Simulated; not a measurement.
# Worked example: the step energy

An elementary step of CH$_{10}$OSi$_{2}$, closed shell (CH₆OSi ([CH3][SiH2][OH]) + SiH₄ → CH₈Si₂ ([CH3][SiH2][SiH3]) + H₂O; Si–O, H–Si broken or loosened, Si–Si, O–H formed or tightened). “Start” and “end” are the PBE0-D4/def2-TZVP structures reached by relaxing down either side of its saddle point, with the molecules still in contact.

Program: an electronic-structure code. Basis: def2-TZVPP and def2-QZVPP. Cores are frozen in the correlated methods.

Energies in eV:

| quantity | end | start |
| --- | --- | --- |
| Hartree–Fock, triple zeta (X = 3) | -18952.44447 | -18953.60759 |
| Hartree–Fock, quadruple zeta (X = 4) | -18953.08741 | -18954.27749 |
| MP2 correlation, X = 3 | -19.23392 | -19.00595 |
| MP2 correlation, X = 4 | -20.63422 | -20.38722 |
| CCSD(T) correlation, X = 3 | -21.67774 | -21.38921 |

Question: Work out the step energy at the basis limit: extrapolate Hartree–Fock as E(X) = E∞ + A exp(−7.88 √X) and the MP2 correlation as E(X) = E∞ + B X^−2.97 (the exponents that Neese and Valeev fitted for def2-TZVPP and QZVPP), then add CCSD(T) − MP2 in triple zeta.

Answer: Each step is linear, so take the differences first (end − start): Hartree–Fock 1.16312 (X = 3) and 1.19008 (X = 4); MP2 correlation -0.22797 and -0.24700; CCSD(T) correlation -0.28853.
Two points give E∞ = E(4) + w [E(4) − E(3)], with w = 1/(exp(7.88 (2 − √3)) − 1) = 0.1377 for Hartree–Fock and w = 1/((4/3)^2.97 − 1) = 0.7407 for the correlation.
Hartree–Fock: 1.19008 + 0.1377 × 0.02696 = 1.1938 eV.
MP2 correlation: -0.24700 + 0.7407 × (-0.01903) = -0.2611 eV.
CCSD(T) − MP2: -0.28853 − (-0.22797) = -0.0606 eV.
Sum: 1.1938 + (-0.2611) + (-0.0606) = 0.8721 eV, or 20.11 kcal/mol. Plain CCSD(T) in triple zeta gives 0.8746 eV, so the larger basis shifts the result by -0.0025 eV.

The T1 diagnostic stays at or below 0.013.

Labels in which every atom is bracketed show which atoms are joined, not bond orders.

For scale, one of the runs: CCSD(T)/def2-TZVPP, 286 basis functions, launched by `dft run in.yaml --threads 8 --pin off --events-out ev --progress --plain --max-ram 19148MiB`. Time: 63 s of wall clock on 8 CPU threads of an Intel Xeon Platinum 8259CL; the host was shared. Peak host memory: 8.3 GiB.
